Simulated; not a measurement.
Reactions of C2H9GeNSi, SMILES `C=C[SiH2][NH][GeH3]`.

Isolated molecules relaxed with PBE0-D4/def2-TZVP; ΔE leaves out vibrations. CCSD(T)/CBS adds triple-zeta CCSD(T) − MP2 to the extrapolated MP2 energy (def2 sets, frozen cores). This one scheme is used for every species. Functionals use def2-TZVPP. B3LYP here is the variant with VWN-RPA as its local correlation; programs differ in this. For As, Ge outer-core shells are correlated without core-valence functions, which leaves a few kJ/mol of doubt a bond. Scalar relativity is left out up to krypton. One conformer a species, not always the lowest.

| reaction | ωB97M-V (eV) | B3LYP-D4 (eV) |
| --- | --- | --- |
| `C=C[SiH2][NH][GeH3]` + `[SiH3][SiH2][SiH2][SiH3]` → `[SiH3][SiH2][SiH2][SiH2][GeH3]` + `C=C[SiH2]N` | -0.16 | -0.19 |
| `C=C[SiH2][NH][GeH3]` + `OB(O)O` → `C=COB(O)O` + `[SiH3][NH][GeH3]` | 0.72 | 0.67 |
| `C=C[SiH2][NH][GeH3]` + `CS[SiH3]` → `CS[SiH2][GeH3]` + `C=C[SiH2]N` | -0.08 | -0.12 |
| `C=C[SiH2][NH][GeH3]` + `C=C(O)S` → `O/C(S)=[CH]\[GeH3]` + `C=C[SiH2]N` | 0.15 | 0.15 |
| `C=C[SiH2][NH][GeH3]` + `[SiH3]S` → `C=C[SiH2]S[SiH3]` + `[NH2][GeH3]` | -0.08 | -0.08 |
| `C=C[SiH2][NH][GeH3]` + `O[AsH2]` → `O[AsH][GeH3]` + `C=C[SiH2]N` | -0.25 | -0.29 |
| `C=C[SiH2][NH][GeH3]` + `[SH][GeH3]` → `C=C[SiH2][S][GeH3]` + `[NH2][GeH3]` | -0.08 | -0.07 |
| `C=C[SiH2][NH][GeH3]` → `C=C[NH][GeH3]` + `[SiH2]` | 3.39 | 3.33 |
| `C=C[SiH2][NH][GeH3]` + `CC(=O)O` → `C=COC(C)=O` + `[SiH3][NH][GeH3]` | 0.73 | 0.68 |
| `C=C[SiH2][NH][GeH3]` + H₂O → `C=C[SiH2]O` + `[NH2][GeH3]` | -0.31 | -0.30 |

Question: Give the CCSD(T)/CBS values in the same order. (Best estimate.)

Answer: Computed: -0.16, 0.79, -0.08, 0.16, -0.08, -0.21, -0.09, 3.50, 0.77, -0.24 eV.

Largest T1 diagnostic: 0.015, for `CC(=O)O`.

Wall-clock times of runs on species here (3 to 17 atoms): PBE0-D4/def2-TZVPP single point (24 runs), 0.2 to 6.5 s each on 2 to 4 threads, plus one NVIDIA H100 GPU for 3 of the runs; PBE0-D4/def2-TZVP vibrational analysis (21 runs), 0.8 s to 5.3 min each on 2 to 4 threads, plus one NVIDIA H100 GPU for 2 of the runs. They ran on various AMD EPYC, Arm Neoverse and Intel Xeon processors (where recorded). Some hosts and some GPUs were shared, and the program was a development build.
